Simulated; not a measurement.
The numbers below are computed, except where a source is named.
No XLI, 62 electrons, occupied as [Kr] 4d10 4f14 5s2.

Level of theory: Dirac Kohn-Sham, PBE, spin-unpolarised, spherical densities, finite nucleus; Fermi nuclear charge, rms radius 5.9 fm (estimated from 0.836 A^(1/3) + 0.57 fm) (a radial shooting solver on a logarithmic mesh with Libxc functionals).

Energy parts (eV):
part                       energy
total                  -977844.65
kinetic                1282821.16
electron-nucleus      -2510788.33
Hartree                 264422.43
exchange-correlation    -14299.90

Orbitals (lengths in bohr, moments of r in powers of bohr; <r^-3> diverges for s and p1/2; r(90%) holds 90 % of the orbital's charge):
| orbital | occ. | eigenvalue (eV) | <r^-3> | <r> | r(90%) | small-component weight |
|---|---|---|---|---|---|---|
| 1s1/2 | 2 | -150913.3 | - | 0.01162 | 0.0218 | 1.63e-01 |
| 2s1/2 | 2 | -30500.85 | - | 0.04783 | 0.0764 | 3.93e-02 |
| 2p1/2 | 2 | -29620.24 | - | 0.03803 | 0.0654 | 3.96e-02 |
| 2p3/2 | 4 | -23127.88 | 51820 | 0.04971 | 0.0809 | 3.18e-02 |
| 3s1/2 | 2 | -8957.686 | - | 0.1251 | 0.185 | 1.37e-02 |
| 3p1/2 | 2 | -8543.859 | - | 0.1166 | 0.177 | 1.37e-02 |
| 3p3/2 | 4 | -7001.100 | 13540 | 0.1373 | 0.206 | 1.14e-02 |
| 3d3/2 | 4 | -6352.967 | 2438 | 0.1176 | 0.183 | 1.13e-02 |
| 3d5/2 | 6 | -6060.380 | 1753 | 0.1235 | 0.190 | 1.08e-02 |
| 4s1/2 | 2 | -3369.920 | - | 0.2671 | 0.382 | 5.29e-03 |
| 4p1/2 | 2 | -3174.733 | - | 0.2633 | 0.381 | 5.20e-03 |
| 4p3/2 | 4 | -2740.050 | 3915 | 0.3005 | 0.432 | 4.35e-03 |
| 4d3/2 | 4 | -2433.142 | 683.1 | 0.2920 | 0.430 | 4.15e-03 |
| 4d5/2 | 6 | -2355.231 | 477.7 | 0.3022 | 0.443 | 3.96e-03 |
| 4f5/2 | 6 | -1954.100 | 127.8 | 0.2803 | 0.425 | 3.63e-03 |
| 4f7/2 | 8 | -1931.424 | 118.1 | 0.2850 | 0.431 | 3.56e-03 |
| 5s1/2 | 2 | -1683.329 | - | 0.5014 | 0.699 | 2.27e-03 |

The highest occupied level is 5s1/2 at -1683.3 eV. Summed over all electrons, <r^2> = 3.947 bohr^2, which gives a Langevin (diamagnetic) susceptibility term of -3.13 x 10^-6 cm^3/mol. For comparison, the ionisation energy in NIST's Atomic Spectra Database is 1680 eV (theoretical). In exact Kohn-Sham theory the highest level is minus the ionisation energy, but local and semilocal functionals leave it too shallow, through self-interaction and a potential that decays too fast; potentials with the right tail come closer. The electron density at the nucleus is 1.45e+07 e/bohr^3. The density falls to 0.001 e/bohr^3 at r = 1.10 bohr.

The run behind this took 0.15 s of wall time on one thread (processor not recorded).
